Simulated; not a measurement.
Program: an electronic-structure code.

input.yaml

```yaml
crystal:
  periodic: [false, false, false]
  atoms:
    - { symbol: B, position_ang: [0.008589, -0.483949, -0.177755] }
    - { symbol: F, position_ang: [0.096168, -0.779316, 1.130701] }
    - { symbol: O, position_ang: [1.119069, -0.4628, -0.941907] }
    - { symbol: H, position_ang: [1.919574, -0.673493, -0.429057] }
    - { symbol: O, position_ang: [-1.190217, -0.22996, -0.739031] }
    - { symbol: H, position_ang: [-1.912125, -0.261256, -0.086148] }
    - { symbol: H, position_ang: [-0.191686, 2.028954, 0.667489] }
    - { symbol: H, position_ang: [0.060129, 1.588722, 1.263509] }
basis:
  gaussian: { orbitals: def2-SVP }
hamiltonian:
  xc: lda
neb:
  order_check: false
  images: 5
  f_tol: 0.05
  max_iterations: 8
  optimiser: lbfgs
  climbing: immediate
  final_atoms:
    - { symbol: B, position_ang: [-0.02412805, 0.41674098, -0.27737968] }
    - { symbol: F, position_ang: [0.12131456, 0.07510643, 2.1681798] }
    - { symbol: O, position_ang: [1.15312346, -0.12878162, -0.64544285] }
    - { symbol: H, position_ang: [1.1027978, -1.02209944, -1.03371406] }
    - { symbol: O, position_ang: [-1.27024733, -0.05480257, -0.48673046] }
    - { symbol: H, position_ang: [-1.32556205, -0.94882537, -0.87271478] }
    - { symbol: H, position_ang: [0.04279742, 1.54107226, 0.2226231] }
    - { symbol: H, position_ang: [0.1094052, 0.84849134, 1.61297993] }
  initial_path:
    images:
      - { positions_ang: [[0.008589, -0.483949, -0.177755], [0.096168, -0.779316, 1.130701], [1.119069, -0.4628, -0.941907], [1.919574, -0.673493, -0.429057], [-1.190217, -0.22996, -0.739031], [-1.912125, -0.261256, -0.086148], [-0.191686, 2.028954, 0.667489], [0.060129, 1.588722, 1.263509]] }
      - { positions_ang: [[0.00509959, -0.3229506, -0.11823981], [0.06755361, -0.51461485, 1.31069127], [1.15068621, -0.31669254, -0.8655791], [1.77953601, -0.77627814, -0.57300348], [-1.20280572, -0.15021349, -0.72448575], [-1.857331, -0.45026779, -0.21582747], [-0.09853342, 1.82422049, 0.59720052], [0.06529571, 1.43369892, 1.27704482]] }
      - { positions_ang: [[0.00161017, -0.16195219, -0.05872461], [0.03893922, -0.2499137, 1.49068153], [1.18230342, -0.17058508, -0.7892512], [1.63949803, -0.87906328, -0.71694995], [-1.21539443, -0.07046698, -0.70994049], [-1.80253699, -0.63927958, -0.34550694], [-0.00538084, 1.61948698, 0.52691203], [0.07046243, 1.27867583, 1.29058063]] }
      - { positions_ang: [[-0.00187924, -0.00095379, 0.00079058], [0.01032483, 0.01478745, 1.6706718], [1.21392063, -0.02447762, -0.7129233], [1.49946004, -0.98184842, -0.86089643], [-1.22798315, 0.00927953, -0.69539524], [-1.74774299, -0.82829137, -0.47518641], [0.08777174, 1.41475347, 0.45662355], [0.07562914, 1.12365275, 1.30411645]] }
      - { positions_ang: [[-0.00929551, 0.1382778, -0.09193284], [0.0473214, 0.03489377, 1.8365078], [1.1936549, -0.05924562, -0.69042982], [1.36723929, -0.99526543, -0.9185023], [-1.24207121, -0.01208117, -0.62584031], [-1.60701601, -0.86846937, -0.60769587], [0.0727803, 1.45685973, 0.3786234], [0.08688783, 1.03193228, 1.40707094]] }
      - { positions_ang: [[-0.01671178, 0.27750939, -0.18465626], [0.08431798, 0.0550001, 2.0023438], [1.17338918, -0.09401362, -0.66793634], [1.23501855, -1.00868244, -0.97610818], [-1.25615927, -0.03344187, -0.55628539], [-1.46628903, -0.90864737, -0.74020532], [0.05778886, 1.498966, 0.30062325], [0.09814651, 0.94021181, 1.51002544]] }
      - { positions_ang: [[-0.02412805, 0.41674098, -0.27737968], [0.12131456, 0.07510643, 2.1681798], [1.15312346, -0.12878162, -0.64544285], [1.1027978, -1.02209944, -1.03371406], [-1.27024733, -0.05480257, -0.48673046], [-1.32556205, -0.94882537, -0.87271478], [0.04279742, 1.54107226, 0.2226231], [0.1094052, 0.84849134, 1.61297993]] }
  n_images: 5
```

Command:

```bash
$ dft run input.yaml --threads 1 --pin off --max-ram 2048MiB --backend cpu --events-out ev --progress --plain --runs-dir out
```

Problem. What does the program answer?

Solution. The input was rejected before any iteration.

```
Error: YAML parse error: error: line 41 column 3: unknown field `n_images`, expected one of images, spring, climbing, order_check, relax_end_points, f_tol, exx_force_gate, max_iterations, max_displacement, density_extrapolation, optimiser, initial_path, freeze_fraction, magnetization_jump, magnetization_bend, levels_near_fermi, parallel_images, constraints, final_atoms
  --> <input>:41:3
   |
39 |       - { positions_ang: [[-0.01671178, 0.27750939, -0.18465626], […
40 |       - { positions_ang: [[-0.02412805, 0.41674098, -0.27737968], […
41 |   n_images: 5
   |   ^ unknown field `n_images`, expected one of images, spring, climbing, order_check, relax_end_points, f_tol, exx_force_gate, max_iterations, max_displacement, density_extrapolation, optimiser, initial_path, freeze_fraction, magnetization_jump, magnetization_bend, levels_near_fermi, parallel_images, constraints, final_atoms
```

Timing: the LDA/def2-SVP path search behind this (8 atoms in its input) lasted 0.02 s of wall time on one thread of Arm Neoverse V1. The host was shared, and the program was a development build.
